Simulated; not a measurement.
Isolated molecules relaxed with PBE0-D4/def2-TZVP; ΔE leaves out vibrations. CBS: MP2 limit from def2 TZ/QZ plus the TZ coupled-cluster correction, frozen cores. This one scheme is used for every species. One conformer a species, not always the lowest.

Consider the ligand exchange at the Si–C bond: `CC[Si](N)(N)F` + H–F → `N[Si](N)(F)F` + `CC`.

`CC[Si](N)(N)F`:

Cartesian coordinates in Å:
```
C -1.363 -0.270 -1.277
C -0.036 -0.901 -0.864
Si 0.830 -0.019 0.530
N 1.159 1.643 0.353
N -0.115 -0.181 1.934
F 2.291 -0.686 0.611
H -1.830 -0.812 -2.104
H -2.074 -0.254 -0.448
H -1.223 0.764 -1.603
H 0.655 -0.927 -1.714
H -0.183 -1.949 -0.576
H 0.433 2.335 0.401
H 1.970 1.969 -0.144
H -0.645 -1.016 2.120
H 0.130 0.305 2.781
```

H–F:

Cartesian coordinates in Å:
```
F 0.416 -0.041 -0.193
H -0.416 0.041 0.193
```

`N[Si](N)(F)F`:

Z-matrix (Å, degrees):
```
Si
N 1 1.684
F 1 1.591 2 116.6
N 1 1.684 2 110.3 3 119.5
F 1 1.591 2 104.9 3 -114.2
H 2 1.005 1 121.6 3 -69.2
H 2 1.006 1 121.5 3 85.8
H 4 1.005 1 121.6 2 50.3
H 4 1.006 1 121.5 2 -154.7
```

`CC`:

Cartesian coordinates in Å:
```
C -0.500 -0.107 -0.561
C 0.500 0.107 0.561
H -1.519 0.114 -0.235
H -0.283 0.537 -1.417
H -0.486 -1.140 -0.916
H 1.519 -0.114 0.235
H 0.283 -0.537 1.417
H 0.486 1.140 0.916
```

```
        species  MP2/CBS(def2) energy (Eh)
`CC[Si](N)(N)F`                 -579.87862
            H–F                 -100.38702
 `N[Si](N)(F)F`                 -600.65269
           `CC`                  -79.67486
```

(1) Work out ΔE.

Largest T1 diagnostic among the species: 0.010.

Results:

(1) ΔE = (-600.65269) + (-79.67486) − (-579.87862) − (-100.38702) = -0.06191 Eh = -38.8 kcal/mol. CCSD(T)/CBS gives -39.3 kcal/mol.

The D4 term adds +3.1 kcal/mol with B3LYP and +1.8 kcal/mol with PBE0; it sums over pairs of atoms, weighted by their polarisabilities, and B3LYP, whose exchange is more repulsive, gets the larger term. In def2-TZVPP, CCSD(T) changes the Hartree–Fock value by +8.0 kcal/mol (the triples alone add +1.1 kcal/mol) and MP2 changes it by +8.4 kcal/mol. From PBE to PBE0 (25 % exact exchange), in def2-TZVPP and without D4, ΔE moves by −0.9 kcal/mol.

B3LYP here is the variant with VWN-RPA as its local correlation; programs differ in this.

Wall times of runs on species here (2 to 15 atoms): PBE0-D4/def2-TZVPP single point (4 runs), 0.15 to 12 s each on 2 to 4 threads, plus one NVIDIA H100 GPU for one of the runs; CCSD(T)/def2-TZVPP single point (4 runs), 0.25 s to 5 min each on 2 to 4 threads, plus one NVIDIA H100 GPU for one of the runs; PBE0-D4/def2-TZVP relaxation (4 runs), 0.76 s to 1.8 min each on 2 to 4 threads, plus one NVIDIA H100 GPU for one of the runs; PBE0-D4/def2-TZVP vibrational analysis (3 runs), 1.2 s to 6.4 min each on 2 to 4 threads. They ran on AMD EPYC or AMD EPYC 7R13 (where recorded). Some hosts and some GPUs were shared with other jobs. The program was a development build.
